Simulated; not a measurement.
Reactions of C$_{2}$H$_{11}$GaSi$_{2}$, SMILES `C[SiH2][CH2][GaH][SiH3]`.

Computed with an electronic-structure code on PBE0-D4/def2-TZVP structures; ΔE is electronic, products minus reactants. CCSD(T)/CBS is the MP2 limit (def2-TZVPP, def2-QZVPP) plus CCSD(T) − MP2 in def2-TZVPP, frozen cores. This one scheme is used for every species, atoms too. For atomizations the MP2-based limit and the directly extrapolated one differ by several kJ/mol either way, and by 10 to 25 for some Ge, Se and Sn compounds, so smaller differences from it don't rank the levels. Functionals use def2-TZVPP. Open shells (•) are unrestricted, without spin–orbit coupling. Spin–orbit coupling would lower the free atoms: a little for C, Si; clearly for Ga. For Ga outer-core shells are correlated without core-valence functions, so the limit isn't a true one: a few kJ/mol of doubt a bond, and 10 to 20 or more in all where bonds break to atoms. Scalar relativity is left out up to krypton. Each species was taken in one conformer, which may not be the lowest.

```tsv
reaction	PBE0-D4 (kJ/mol)	ωB97X-V (kJ/mol)	B2PLYP (kJ/mol)
`C[SiH2][CH2][GaH][SiH3]` + H₂S → `[SiH3][GaH][SH]` + `C[SiH2]C`	-107	-106	-113
`C[SiH2][CH2][GaH][SiH3]` + H₂S → `C[SiH2]CS` + `[SiH3][GaH2]`	61	57	59
`C[SiH2][CH2][GaH][SiH3]` + H₂ → `[CH3][GaH][SiH3]` + `C[SiH3]`	-6	-11	-18
`C[SiH2][CH2][GaH][SiH3]` → `[CH3][GaH][SiH3]` + `C[SiH]`	258	256	236
`C[SiH2][CH2][GaH][SiH3]` + HCl → `[SiH3][GaH][Cl]` + `C[SiH2]C`	-131	-135	-141
`C[SiH2][CH2][GaH][SiH3]` → `C[SiH2][CH2][GaH2]` + `[SiH2]`	275	264	248
`C[SiH2][CH2][GaH][SiH3]` + `OCO` → `C[SiH2]OCO` + `[CH3][GaH][SiH3]`	-68	-79	-85
`C[SiH2][CH2][GaH][SiH3]` + `OC(F)F` → `C[SiH2]OC(F)F` + `[CH3][GaH][SiH3]`	-63	-75	-80
`C[SiH2][CH2][GaH][SiH3]` → 2 C• + Ga• + 11 H• + 2 Si•	5140	5195	5090
`C[SiH2][CH2][GaH][SiH3]` + `N[SiH3]` → `[SiH3][NH][GaH][SiH3]` + `C[SiH2]C`	-60	-65	-72
```

Give the CCSD(T)/CBS values in the same order. (Best estimate.)

The calculation gave: -102, 68, -3, 250, -126, 258, -75, -71, 5177, -65 kJ/mol.

Largest T1 diagnostic: 0.014, for `[SiH2]`.

Wall times of runs on species here (2 to 16 atoms): PBE0-D4/def2-TZVPP single point (20 runs), 0.05 to 9.5 s each on 2 to 4 threads, plus one NVIDIA H100 GPU for one of the runs; PBE0-D4/def2-TZVP vibrational analysis (16 runs), 0.15 s to 3.8 min each on 2 to 4 threads, plus one NVIDIA H100 GPU for one of the runs. They ran on various AMD EPYC, Arm Neoverse and Intel Xeon processors (where recorded). Some hosts and some GPUs were shared, so the times are rough. The program was a development build.
